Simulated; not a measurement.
## Molecular dynamics of C2H9NOSi

input.yaml

```yaml
crystal:
  periodic: [false, false, false]
  atoms:
    - { symbol: Si, position_ang: [0.7568, -0.97, 0.3382] }
    - { symbol: O, position_ang: [-0.9097, -2.1188, 0.7112] }
    - { symbol: "N", position_ang: [0.1678, 0.3455, -0.5023] }
    - { symbol: C, position_ang: [0.6819, 1.5752, -1.0256] }
    - { symbol: C, position_ang: [-0.9582, 0.3866, 0.4067] }
    - { symbol: H, position_ang: [-1.3582, -0.909, 0.7003] }
    - { symbol: H, position_ang: [1.5072, -1.8673, -0.5272] }
    - { symbol: H, position_ang: [1.2674, -0.8733, 1.7022] }
    - { symbol: H, position_ang: [-0.9535, -3.0707, 0.5479] }
    - { symbol: H, position_ang: [0.914, 2.2983, -0.2334] }
    - { symbol: H, position_ang: [-0.0652, 2.0261, -1.6865] }
    - { symbol: H, position_ang: [1.5873, 1.3762, -1.5949] }
    - { symbol: H, position_ang: [-0.7986, 1.0223, 1.2827] }
    - { symbol: H, position_ang: [-1.839, 0.7789, -0.1195] }
magnetization:
  spin_polarized: true
basis:
  gaussian: { orbitals: STO-3G }
hamiltonian:
  xc: r2scan
md:
  timestep: 0.5
  n_steps: 83
  ensemble: nve
  temperature: 600.0
  initial_velocities: maxwell_boltzmann
  seed: 857782
```

Command:

```bash
$ dft run input.yaml --threads 1 --pin off --max-ram 2048MiB --backend cpu --events-out ev --progress --plain --runs-dir out
```

It starts from a rough guess of a transition structure, not a stationary point.

Output, in part (step lines, the closing report, with atoms numbered from 0):

```
md step     0: t =     0.00 fs  T =   600.0 K  F+E_penalty+E_count = -13463.66411930 eV  E_kin = 0.930672 eV  conserved = -13462.73344731 eV  (27 SCF iters)
md step     1: t =     0.50 fs  T =   634.5 K  F+E_penalty+E_count = -13463.71783400 eV  E_kin = 0.984192 eV  conserved = -13462.73364235 eV  (28 SCF iters)
md step     2: t =     1.00 fs  T =   678.0 K  F+E_penalty+E_count = -13463.78592162 eV  E_kin = 1.051667 eV  conserved = -13462.73425417 eV  (28 SCF iters)
md step     3: t =     1.50 fs  T =   725.0 K  F+E_penalty+E_count = -13463.85956946 eV  E_kin = 1.124524 eV  conserved = -13462.73504539 eV  (29 SCF iters)
md step     4: t =     2.00 fs  T =   768.0 K  F+E_penalty+E_count = -13463.92741134 eV  E_kin = 1.191229 eV  conserved = -13462.73618220 eV  (30 SCF iters)
md step     5: t =     2.50 fs  T =   796.9 K  F+E_penalty+E_count = -13463.97406080 eV  E_kin = 1.236053 eV  conserved = -13462.73800829 eV  (30 SCF iters)
md step     6: t =     3.00 fs  T =   797.2 K  F+E_penalty+E_count = -13463.97677193 eV  E_kin = 1.236503 eV  conserved = -13462.74026914 eV  (30 SCF iters)
md step     7: t =     3.50 fs  T =   754.0 K  F+E_penalty+E_count = -13463.91095052 eV  E_kin = 1.169564 eV  conserved = -13462.74138613 eV  (30 SCF iters)
md step     8: t =     4.00 fs  T =   667.7 K  F+E_penalty+E_count = -13463.77439059 eV  E_kin = 1.035700 eV  conserved = -13462.73869050 eV  (29 SCF iters)
md step     9: t =     4.50 fs  T =   575.2 K  F+E_penalty+E_count = -13463.62349422 eV  E_kin = 0.892189 eV  conserved = -13462.73130541 eV  (30 SCF iters)
md step    10: t =     5.00 fs  T =   549.4 K  F+E_penalty+E_count = -13463.57683680 eV  E_kin = 0.852261 eV  conserved = -13462.72457588 eV  (30 SCF iters)
md step    11: t =     5.50 fs  T =   649.8 K  F+E_penalty+E_count = -13463.73397212 eV  E_kin = 1.007849 eV  conserved = -13462.72612293 eV  (30 SCF iters)
md step    12: t =     6.00 fs  T =   861.8 K  F+E_penalty+E_count = -13464.07159377 eV  E_kin = 1.336797 eV  conserved = -13462.73479642 eV  (29 SCF iters)
md step    13: t =     6.50 fs  T =  1106.8 K  F+E_penalty+E_count = -13464.45918925 eV  E_kin = 1.716743 eV  conserved = -13462.74244666 eV  (29 SCF iters)
md step    14: t =     7.00 fs  T =  1307.1 K  F+E_penalty+E_count = -13464.77230359 eV  E_kin = 2.027420 eV  conserved = -13462.74488371 eV  (27 SCF iters)
md step    15: t =     7.50 fs  T =  1429.0 K  F+E_penalty+E_count = -13464.95996664 eV  E_kin = 2.216621 eV  conserved = -13462.74334555 eV  (29 SCF iters)
md step    16: t =     8.00 fs  T =  1479.1 K  F+E_penalty+E_count = -13465.03442208 eV  E_kin = 2.294248 eV  conserved = -13462.74017442 eV  (28 SCF iters)
md step    17: t =     8.50 fs  T =  1483.6 K  F+E_penalty+E_count = -13465.03811399 eV  E_kin = 2.301311 eV  conserved = -13462.73680279 eV  (29 SCF iters)
md step    18: t =     9.00 fs  T =  1473.8 K  F+E_penalty+E_count = -13465.02009950 eV  E_kin = 2.286019 eV  conserved = -13462.73408006 eV  (28 SCF iters)
md step    19: t =     9.50 fs  T =  1475.6 K  F+E_penalty+E_count = -13465.02142111 eV  E_kin = 2.288873 eV  conserved = -13462.73254854 eV  (28 SCF iters)
md step    20: t =    10.00 fs  T =  1504.6 K  F+E_penalty+E_count = -13465.06609217 eV  E_kin = 2.333856 eV  conserved = -13462.73223654 eV  (29 SCF iters)
md step    21: t =    10.50 fs  T =  1564.9 K  F+E_penalty+E_count = -13465.16000536 eV  E_kin = 2.427324 eV  conserved = -13462.73268160 eV  (29 SCF iters)
md step    22: t =    11.00 fs  T =  1652.7 K  F+E_penalty+E_count = -13465.29704424 eV  E_kin = 2.563603 eV  conserved = -13462.73344147 eV  (28 SCF iters)
md step    23: t =    11.50 fs  T =  1760.6 K  F+E_penalty+E_count = -13465.46542110 eV  E_kin = 2.730961 eV  conserved = -13462.73446014 eV  (28 SCF iters)
md step    24: t =    12.00 fs  T =  1878.0 K  F+E_penalty+E_count = -13465.64894927 eV  E_kin = 2.912981 eV  conserved = -13462.73596875 eV  (29 SCF iters)
md step    25: t =    12.50 fs  T =  1989.6 K  F+E_penalty+E_count = -13465.82430342 eV  E_kin = 3.086088 eV  conserved = -13462.73821571 eV  (29 SCF iters)
md step    26: t =    13.00 fs  T =  2073.9 K  F+E_penalty+E_count = -13465.95817576 eV  E_kin = 3.216933 eV  conserved = -13462.74124317 eV  (28 SCF iters)
md step    27: t =    13.50 fs  T =  2104.5 K  F+E_penalty+E_count = -13466.00857731 eV  E_kin = 3.264276 eV  conserved = -13462.74430091 eV  (28 SCF iters)
md step    28: t =    14.00 fs  T =  2058.5 K  F+E_penalty+E_count = -13465.93824228 eV  E_kin = 3.192978 eV  conserved = -13462.74526437 eV  (29 SCF iters)
md step    29: t =    14.50 fs  T =  1938.8 K  F+E_penalty+E_count = -13465.74823078 eV  E_kin = 3.007346 eV  conserved = -13462.74088444 eV  (30 SCF iters)
md step    30: t =    15.00 fs  T =  1798.3 K  F+E_penalty+E_count = -13465.52060600 eV  E_kin = 2.789412 eV  conserved = -13462.73119406 eV  (29 SCF iters)
md step    31: t =    15.50 fs  T =  1729.4 K  F+E_penalty+E_count = -13465.40676924 eV  E_kin = 2.682548 eV  conserved = -13462.72422130 eV  (29 SCF iters)
md step    32: t =    16.00 fs  T =  1792.5 K  F+E_penalty+E_count = -13465.50857409 eV  E_kin = 2.780316 eV  conserved = -13462.72825838 eV  (29 SCF iters)
md step    33: t =    16.50 fs  T =  1952.5 K  F+E_penalty+E_count = -13465.76722757 eV  E_kin = 3.028601 eV  conserved = -13462.73862642 eV  (29 SCF iters)
md step    34: t =    17.00 fs  T =  2115.0 K  F+E_penalty+E_count = -13466.02581837 eV  E_kin = 3.280653 eV  conserved = -13462.74516582 eV  (29 SCF iters)
md step    35: t =    17.50 fs  T =  2209.5 K  F+E_penalty+E_count = -13466.17244287 eV  E_kin = 3.427214 eV  conserved = -13462.74522930 eV  (29 SCF iters)
md step    36: t =    18.00 fs  T =  2222.3 K  F+E_penalty+E_count = -13466.18907817 eV  E_kin = 3.447013 eV  conserved = -13462.74206536 eV  (29 SCF iters)
md step    37: t =    18.50 fs  T =  2174.4 K  F+E_penalty+E_count = -13466.11175252 eV  E_kin = 3.372726 eV  conserved = -13462.73902672 eV  (29 SCF iters)
md step    38: t =    19.00 fs  T =  2091.5 K  F+E_penalty+E_count = -13465.98156256 eV  E_kin = 3.244181 eV  conserved = -13462.73738136 eV  (27 SCF iters)
md step    39: t =    19.50 fs  T =  1990.0 K  F+E_penalty+E_count = -13465.82347273 eV  E_kin = 3.086796 eV  conserved = -13462.73667623 eV  (29 SCF iters)
md step    40: t =    20.00 fs  T =  1879.1 K  F+E_penalty+E_count = -13465.65065928 eV  E_kin = 2.914734 eV  conserved = -13462.73592489 eV  (30 SCF iters)
md step    41: t =    20.50 fs  T =  1768.2 K  F+E_penalty+E_count = -13465.47734533 eV  E_kin = 2.742659 eV  conserved = -13462.73468622 eV  (30 SCF iters)
md step    42: t =    21.00 fs  T =  1670.7 K  F+E_penalty+E_count = -13465.32472157 eV  E_kin = 2.591489 eV  conserved = -13462.73323236 eV  (30 SCF iters)
md step    43: t =    21.50 fs  T =  1601.6 K  F+E_penalty+E_count = -13465.21655776 eV  E_kin = 2.484332 eV  conserved = -13462.73222545 eV  (30 SCF iters)
md step    44: t =    22.00 fs  T =  1571.5 K  F+E_penalty+E_count = -13465.16967488 eV  E_kin = 2.437524 eV  conserved = -13462.73215048 eV  (30 SCF iters)
md step    45: t =    22.50 fs  T =  1581.3 K  F+E_penalty+E_count = -13465.18610431 eV  E_kin = 2.452736 eV  conserved = -13462.73336784 eV  (30 SCF iters)
md step    46: t =    23.00 fs  T =  1619.6 K  F+E_penalty+E_count = -13465.24811607 eV  E_kin = 2.512127 eV  conserved = -13462.73598888 eV  (29 SCF iters)
md step    47: t =    23.50 fs  T =  1661.8 K  F+E_penalty+E_count = -13465.31732021 eV  E_kin = 2.577686 eV  conserved = -13462.73963448 eV  (29 SCF iters)
md step    48: t =    24.00 fs  T =  1676.2 K  F+E_penalty+E_count = -13465.34264638 eV  E_kin = 2.599921 eV  conserved = -13462.74272562 eV  (29 SCF iters)
md step    49: t =    24.50 fs  T =  1639.6 K  F+E_penalty+E_count = -13465.28557017 eV  E_kin = 2.543162 eV  conserved = -13462.74240854 eV  (29 SCF iters)
md step    50: t =    25.00 fs  T =  1562.6 K  F+E_penalty+E_count = -13465.16073508 eV  E_kin = 2.423856 eV  conserved = -13462.73687881 eV  (29 SCF iters)
md step    51: t =    25.50 fs  T =  1499.5 K  F+E_penalty+E_count = -13465.05564010 eV  E_kin = 2.325863 eV  conserved = -13462.72977704 eV  (29 SCF iters)
md step    52: t =    26.00 fs  T =  1511.9 K  F+E_penalty+E_count = -13465.07355520 eV  E_kin = 2.345101 eV  conserved = -13462.72845392 eV  (29 SCF iters)
md step    53: t =    26.50 fs  T =  1611.4 K  F+E_penalty+E_count = -13465.23320618 eV  E_kin = 2.499494 eV  conserved = -13462.73371188 eV  (29 SCF iters)
md step    54: t =    27.00 fs  T =  1751.9 K  F+E_penalty+E_count = -13465.45673003 eV  E_kin = 2.717354 eV  conserved = -13462.73937581 eV  (28 SCF iters)
md step    55: t =    27.50 fs  T =  1876.4 K  F+E_penalty+E_count = -13465.65245849 eV  E_kin = 2.910504 eV  conserved = -13462.74195490 eV  (29 SCF iters)
md step    56: t =    28.00 fs  T =  1952.3 K  F+E_penalty+E_count = -13465.77041648 eV  E_kin = 3.028282 eV  conserved = -13462.74213422 eV  (28 SCF iters)
md step    57: t =    28.50 fs  T =  1972.0 K  F+E_penalty+E_count = -13465.79975944 eV  E_kin = 3.058772 eV  conserved = -13462.74098695 eV  (27 SCF iters)
md step    58: t =    29.00 fs  T =  1943.8 K  F+E_penalty+E_count = -13465.75410557 eV  E_kin = 3.015116 eV  conserved = -13462.73898987 eV  (28 SCF iters)
md step    59: t =    29.50 fs  T =  1886.6 K  F+E_penalty+E_count = -13465.66286330 eV  E_kin = 2.926268 eV  conserved = -13462.73659553 eV  (28 SCF iters)
md step    60: t =    30.00 fs  T =  1823.7 K  F+E_penalty+E_count = -13465.56319432 eV  E_kin = 2.828829 eV  conserved = -13462.73436486 eV  (28 SCF iters)
md step    61: t =    30.50 fs  T =  1777.8 K  F+E_penalty+E_count = -13465.49044535 eV  E_kin = 2.757612 eV  conserved = -13462.73283336 eV  (29 SCF iters)
md step    62: t =    31.00 fs  T =  1764.6 K  F+E_penalty+E_count = -13465.46934239 eV  E_kin = 2.737048 eV  conserved = -13462.73229471 eV  (28 SCF iters)
md step    63: t =    31.50 fs  T =  1789.8 K  F+E_penalty+E_count = -13465.50894040 eV  E_kin = 2.776178 eV  conserved = -13462.73276259 eV  (29 SCF iters)
md step    64: t =    32.00 fs  T =  1849.0 K  F+E_penalty+E_count = -13465.60209661 eV  E_kin = 2.868007 eV  conserved = -13462.73409000 eV  (29 SCF iters)
md step    65: t =    32.50 fs  T =  1928.5 K  F+E_penalty+E_count = -13465.72758966 eV  E_kin = 2.991383 eV  conserved = -13462.73620635 eV  (29 SCF iters)
md step    66: t =    33.00 fs  T =  2006.7 K  F+E_penalty+E_count = -13465.85180196 eV  E_kin = 3.112670 eV  conserved = -13462.73913215 eV  (29 SCF iters)
md step    67: t =    33.50 fs  T =  2054.8 K  F+E_penalty+E_count = -13465.92983312 eV  E_kin = 3.187210 eV  conserved = -13462.74262291 eV  (29 SCF iters)
md step    68: t =    34.00 fs  T =  2041.2 K  F+E_penalty+E_count = -13465.91154905 eV  E_kin = 3.166096 eV  conserved = -13462.74545294 eV  (29 SCF iters)
md step    69: t =    34.50 fs  T =  1945.2 K  F+E_penalty+E_count = -13465.76226866 eV  E_kin = 3.017250 eV  conserved = -13462.74501876 eV  (30 SCF iters)
md step    70: t =    35.00 fs  T =  1780.9 K  F+E_penalty+E_count = -13465.50126086 eV  E_kin = 2.762371 eV  conserved = -13462.73888999 eV  (29 SCF iters)
md step    71: t =    35.50 fs  T =  1612.6 K  F+E_penalty+E_count = -13465.23084123 eV  E_kin = 2.501318 eV  conserved = -13462.72952343 eV  (28 SCF iters)
md step    72: t =    36.00 fs  T =  1525.7 K  F+E_penalty+E_count = -13465.09214179 eV  E_kin = 2.366580 eV  conserved = -13462.72556145 eV  (28 SCF iters)
md step    73: t =    36.50 fs  T =  1554.5 K  F+E_penalty+E_count = -13465.14267047 eV  E_kin = 2.411253 eV  conserved = -13462.73141790 eV  (28 SCF iters)
md step    74: t =    37.00 fs  T =  1648.4 K  F+E_penalty+E_count = -13465.29720939 eV  E_kin = 2.556831 eV  conserved = -13462.74037887 eV  (28 SCF iters)
md step    75: t =    37.50 fs  T =  1723.7 K  F+E_penalty+E_count = -13465.41844694 eV  E_kin = 2.673635 eV  conserved = -13462.74481174 eV  (28 SCF iters)
md step    76: t =    38.00 fs  T =  1730.6 K  F+E_penalty+E_count = -13465.42825524 eV  E_kin = 2.684310 eV  conserved = -13462.74394551 eV  (27 SCF iters)
md step    77: t =    38.50 fs  T =  1668.1 K  F+E_penalty+E_count = -13465.32799788 eV  E_kin = 2.587368 eV  conserved = -13462.74062959 eV  (29 SCF iters)
md step    78: t =    39.00 fs  T =  1562.8 K  F+E_penalty+E_count = -13465.16129348 eV  E_kin = 2.424127 eV  conserved = -13462.73716630 eV  (30 SCF iters)
md step    79: t =    39.50 fs  T =  1447.0 K  F+E_penalty+E_count = -13464.97885284 eV  E_kin = 2.244425 eV  conserved = -13462.73442791 eV  (30 SCF iters)
md step    80: t =    40.00 fs  T =  1347.5 K  F+E_penalty+E_count = -13464.82264793 eV  E_kin = 2.090075 eV  conserved = -13462.73257282 eV  (30 SCF iters)
md step    81: t =    40.50 fs  T =  1282.9 K  F+E_penalty+E_count = -13464.72151665 eV  E_kin = 1.989870 eV  conserved = -13462.73164677 eV  (30 SCF iters)
md step    82: t =    41.00 fs  T =  1262.3 K  F+E_penalty+E_count = -13464.68962384 eV  E_kin = 1.957941 eV  conserved = -13462.73168283 eV  (30 SCF iters)
md step    83: t =    41.50 fs  T =  1285.0 K  F+E_penalty+E_count = -13464.72582122 eV  E_kin = 1.993230 eV  conserved = -13462.73259162 eV  (30 SCF iters)
Total energy: -13464.72582852 eV, -494.8195474792 hartree
Atom 0 at     0.899009    -1.067812     0.370263 Å, force    -3.516335    -3.806534     2.791405 eV/Å
Atom 1 at    -0.513058    -2.374437     0.590180 Å, force     2.238440     5.010968    -1.594380 eV/Å
Atom 2 at    -0.255778     0.224640    -0.338654 Å, force     1.518492     0.382276     0.217919 eV/Å
Atom 3 at     0.674806     1.268666    -0.893893 Å, force    -1.579460     1.810990    -0.654288 eV/Å
Atom 4 at    -1.315480     1.118029     0.274275 Å, force    -3.919673    -3.049827    -0.995152 eV/Å
Atom 5 at    -2.378848     0.439288     0.438195 Å, force     3.726774     2.404468     0.087034 eV/Å
Atom 6 at     1.757549    -1.377365    -0.702120 Å, force     0.480495     0.117822    -1.158458 eV/Å
Atom 7 at     1.798363    -1.407999     1.577039 Å, force    -0.970461     1.308510    -0.870317 eV/Å
Atom 8 at    -1.068510    -1.579360     0.108406 Å, force    -0.440596    -2.501962     0.671225 eV/Å
Atom 9 at     1.082469     1.939188    -0.116618 Å, force     0.456042    -0.069467     0.081063 eV/Å
Atom 10 at     0.135654     1.975454    -1.610778 Å, force     0.562143    -1.107879     0.609209 eV/Å
Atom 11 at     1.421687     0.734813    -1.414092 Å, force     1.911761    -0.440700    -1.082718 eV/Å
Atom 12 at    -0.970139     1.660278     1.172544 Å, force    -0.439120     0.270420     0.155857 eV/Å
Atom 13 at    -1.546845     1.796448    -0.618932 Å, force    -0.028501    -0.329083     1.741601 eV/Å
Dipole moment:     0.144095     0.591956     0.024605 e Å
```

All steps were run. The conserved energy stayed within 0.86 meV per atom of its start (net change 0.061 meV per atom), so the integration is sound. The system heated up, since it started high on the potential surface and ran downhill. A run of 0.042 ps of so small a system gives no equilibrium averages. The orbitals stay closed-shell, which can raise the energy where a bond breaks towards radicals; this wasn't checked here. Limits of this set-up: minimal basis.

The step under study would form O2–H6, Si1–C5 and break Si1–O2, C5–H6. These pairs go: O2–H6 1.29 → 3.38 Å, Si1–C5 2.19 → 3.11 Å, Si1–O2 2.06 → 1.94 Å, C5–H6 1.39 → 1.27 Å. In the last frame they stand as before the step (other bonds may differ from the relaxed reactants and products). It ends as one piece, C2H9NOSi. Pairs count as bonded within 1.25 times the sum of covalent radii (0.12 Å more for H–H).

Last frame:

```xyz
14
Properties=species:S:1:pos:R:3
Si 0.899 -1.068 0.370
O -0.513 -2.374 0.590
N -0.256 0.225 -0.339
C 0.675 1.269 -0.894
C -1.315 1.118 0.274
H -2.379 0.439 0.438
H 1.758 -1.377 -0.702
H 1.798 -1.408 1.577
H -1.069 -1.579 0.108
H 1.083 1.939 -0.117
H 0.136 1.976 -1.611
H 1.422 0.735 -1.414
H -0.970 1.660 1.173
H -1.547 1.796 -0.619
```

Run time: 17 min on 1 CPU thread of a shared host.
